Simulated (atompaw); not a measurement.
**How hard is this Er PAW (atompaw) potential?**

- Element: Er
- Generator: atompaw 4.2.0.5
- Type: PAW
- Functional: PBE
- Relativity: scalar-relativistic
- Frozen core: [Kr] 4d10 4f11
- Valence charge: 11
- Reference configuration: 5s2 5p6 5d1 6s0 6p0 (charge +2)
- Partial waves: 5s (bound): rc 1.85 bohr; 6s (bound, empty): rc 1.70 bohr; 5p (bound): rc 1.65 bohr; 6p (bound, empty): rc 3.00 bohr; 5d (bound): rc 3.00 bohr; 5d channel at 2.25 Ry: rc 3.00 bohr
- Local potential: ultrasoft scheme with l = 3 at 0 Ry, radius 2.50 bohr
- Core correction: smooth core density matched at 2.05 bohr
- Augmentation charge: besselshape compensation charge, radius 2.65 bohr; PAW radius 3.00 bohr; waves and projectors: custom rrkj gramschmidtortho

The pseudo-atom Hamiltonian at the reference potential is diagonalised in spherical Bessel functions j_l(qr) that vanish at 20 bohr, with q² up to the cutoff. All-electron valence levels (Ry): 5s -5.1711, 6s -1.1649, 5p -3.2373, 6p -0.8170, 5d -1.1132.

Task: How do the lowest levels (Ry) of each channel move with the cutoff, and are there ghosts?

Result:

```tsv
cutoff (Ry)	s #1	s #2	p #1	p #2	p #3	d #1	f #1	f #2	Σ f·Δε (mRy)
8	-5.0642	-1.1365	-2.2764	-0.8168	-0.3630	-1.1015	-0.3153	-0.1744	5990.8
10	-5.1300	-1.1517	-2.8009	-0.8169	-0.3630	-1.1118	-0.3155	-0.1746	2702.0
15	-5.1682	-1.1624	-3.1745	-0.8170	-0.3630	-1.1130	-0.3155	-0.1746	383.1
18	-5.1706	-1.1640	-3.2102	-0.8170	-0.3630	-1.1132	-0.3155	-0.1746	163.7
21	-5.1707	-1.1644	-3.2266	-0.8170	-0.3630	-1.1132	-0.3155	-0.1746	65.3
30	-5.1709	-1.1648	-3.2369	-0.8170	-0.3630	-1.1132	-0.3155	-0.1746	2.7
35	-5.1710	-1.1648	-3.2371	-0.8170	-0.3630	-1.1132	-0.3155	-0.1746	1.5
40	-5.1710	-1.1649	-3.2371	-0.8170	-0.3630	-1.1132	-0.3155	-0.1746	1.5
45	-5.1710	-1.1649	-3.2372	-0.8170	-0.3631	-1.1132	-0.3155	-0.1746	1.1
55	-5.1710	-1.1649	-3.2373	-0.8170	-0.3631	-1.1132	-0.3155	-0.1746	0.4
60	-5.1710	-1.1649	-3.2373	-0.8170	-0.3631	-1.1132	-0.3155	-0.1746	0.3
400	-5.1711	-1.1649	-3.2373	-0.8170	-0.3631	-1.1132	-0.3155	-0.1746	0.0
```

Result: no extra level below or beside the all-electron valence levels (s, p, d, f tested); 10 mRy is reached at 30 Ry and 1 mRy at 50 Ry.

Time and hardware: the atompaw run behind this needed 14 s on one thread (processor not recorded).
